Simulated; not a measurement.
Br4+, configuration [Ar] 3d10 4s1 4p2 (not the ground configuration). All-electron calculation, scalar-relativistic Kohn-Sham, BP86, spin-polarised, spherical densities, point nucleus; open shells are filled with parallel spins first. Program: a radial shooting solver on a logarithmic mesh with Libxc functionals.

Normalised radial functions P(r) = r R(r), r in bohr:

r         3s down  4s down    4p up
0.006078   0.2695   0.1024   0.0064
0.007914   0.3241   0.1231   0.0103
0.01022    0.3791   0.1440   0.0163
0.01331    0.4316   0.1638   0.0258
0.01733    0.4690   0.1779   0.0402
0.02257    0.4756   0.1802   0.0614
0.02916    0.4326   0.1636   0.0903
0.03796    0.3155   0.1186   0.1297
0.04943    0.1090   0.0395   0.1774
0.06437   -0.1805  -0.0710   0.2269
0.08315   -0.4957  -0.1904   0.2631
0.1083    -0.7561  -0.2863   0.2655
0.141     -0.8074  -0.2980   0.2048
0.1836    -0.5247  -0.1768   0.0635
0.2371     0.0711   0.0628  -0.1355
0.3088     0.8258   0.3429  -0.3400
0.4021     1.3882   0.4898  -0.4384
0.5194     1.4969   0.3677  -0.3443
0.6763     1.1729  -0.0321  -0.0408
0.8806     0.6709  -0.5352   0.3767
1.147      0.2710  -0.8838   0.7397
1.481      0.0760  -0.9153   0.8838
1.929      0.0124  -0.6697   0.7521
2.511      0.0011  -0.3404   0.4477
3.27       0.0000  -0.1125   0.1763
4.224      0.0000  -0.0234   0.0451
5.501      0.0000  -0.0024   0.0061

3s down: eigenvalue -293.20 eV, 2 radial nodes at r = 0.0550, 0.231 bohr, <r> = 0.550 bohr, 90 % of the charge inside 0.819 bohr. 4s down (empty): eigenvalue -65.392 eV, 3 radial nodes at r = 0.0547, 0.224, 0.665 bohr, <r> = 1.50 bohr, 90 % of the charge inside 2.18 bohr. 4p up: eigenvalue -54.749 eV, 2 radial nodes at r = 0.200, 0.695 bohr, <r> = 1.67 bohr, 90 % of the charge inside 2.43 bohr.

Run time: the calculation behind this took 0.17 s (wall time) on one thread (processor not recorded).
